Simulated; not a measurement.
Values are calculated unless marked as measured or tabulated.
Neutral francium, 87 electrons, occupied as [Rn] 7s1 (the NIST ground configuration). Code: a radial shooting solver on a logarithmic mesh with Libxc functionals. Model: scalar-relativistic Kohn-Sham, BLYP, spin-unpolarised, spherical densities, finite nucleus; Fermi nuclear charge, rms radius 5.6951 fm.

Unscreened Slater integrals over Kohn-Sham orbitals (eV).

integral,value
"F0(7s,7s)",4.4924
"F0(7s,6p)",5.6258
"G1(7s,6p)",0.53114
"F0(7s,6s)",5.7463
"G0(7s,6s)",0.18911
"F0(7s,5d)",5.9150
"G2(7s,5d)",0.16323
"F0(6p,6p)",10.839
"F2(6p,6p)",5.8505
"F0(6p,6s)",12.035
"G1(6p,6s)",7.3594
"F0(6p,5d)",13.409
"F2(6p,5d)",4.2320
"G1(6p,5d)",1.3683
"G3(6p,5d)",1.2431
"F0(6s,6s)",13.903
"F0(6s,5d)",16.459
"G2(6s,5d)",3.0397
"F0(5d,5d)",23.680
"F2(5d,5d)",12.519
"F4(5d,5d)",8.4649

The run behind this took 0.17 s (wall time) on one thread (processor not recorded).
